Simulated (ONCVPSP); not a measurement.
## I (Z = 53): ONCV pseudisation with LDA (Perdew-Wang 92), scalar-relativistic reference atom.

The input file (ONCVPSP 4.0.1):

```
# ATOM AND REFERENCE CONFIGURATION
# atsym  z   nc   nv     iexc    psfile
  I 53.00    9    2  -001012      upf
#
#   n    l    f
    1    0    2.00
    2    0    2.00
    2    1    6.00
    3    0    2.00
    3    1    6.00
    3    2   10.00
    4    0    2.00
    4    1    6.00
    4    2   10.00
    5    0    2.00
    5    1    3.00
#
# PSEUDOPOTENTIAL AND OPTIMIZATION
# lmax
    1
#
#   l,   rc,      ep,       ncon, nbas, qcut
    0    1.75    0.00    5    9    3.20
    1    0.70    0.00    4    9   13.50
#
# LOCAL POTENTIAL
# lloc, lpopt,  rc(5),   dvloc0
    4    5    0.50    0.00
#
# VANDERBILT-KLEINMAN-BYLANDER PROJECTORs
# l, nproj, debl
    0    2    2.90
    1    2    1.40
#
# MODEL CORE CHARGE
# icmod, fcfact, rcfact
    3    4.25    1.35
#
# LOG DERIVATIVE ANALYSIS
# epsh1, epsh2, depsh
   -3.00    5.00    0.02
#
# OUTPUT GRID
# rlmax, drl
    6.00    0.01
#
# TEST CONFIGURATIONS
# ncnf
    4
# nvcnf
#   n    l    f
    2
    5    0    2.00
    5    1    5.00
#
    2
    5    0    2.00
    5    1    4.00
#
    2
    5    0    2.00
    5    1    2.00
#
    2
    5    0    2.00
    5    1    1.00
#
```

Command:

```bash
oncvpsp.x < I.dat > I.out
```

The program printed (shortened: citation, most of the input echo, consistency checks and plot data are left out):

```
[... start of the log left out ...]
    Residual kinetic energy error=  4.20D-05 Ha

    Energy error per electron        Cutoff
         Ha          eV             Ha
         0.01000     0.27211       51.40
         0.00100     0.02721       71.07
         0.00010     0.00272       85.28
         0.00001     0.00027      177.58

Calculating optimized projector #   2

 for l=   1

    Fraction of norm inside rc  0.017111
    Optimizing pswf for qcut=  13.50 a_B^-1,  ecut=  91.11 Ha
    Residual kinetic energy error=  6.82D-05 Ha

    Energy error per electron        Cutoff
         Ha          eV             Ha
         0.01000     0.27211       40.99
         0.00100     0.02721       64.65
         0.00010     0.00272       82.98
         0.00001     0.00027      414.44

Construct Vanderbilt / Kleinmman-Bylander projectors

B matrix Hermiticity error, ll=   0
   1   2   -2.3281E-04

  Orthonormal projector coefficients  2.9563E+01  2.9600E+00

B matrix Hermiticity error, ll=   1
   1   2    7.8444E-05

  Orthonormal projector coefficients  5.2426E+01  1.7181E+01
oncvpsp: lschvkbb ERROR   2   1 100
```

The run stopped because the bound-state solver with the separable projectors failed.

The run took about 2.4 s on one core of a shared server CPU.
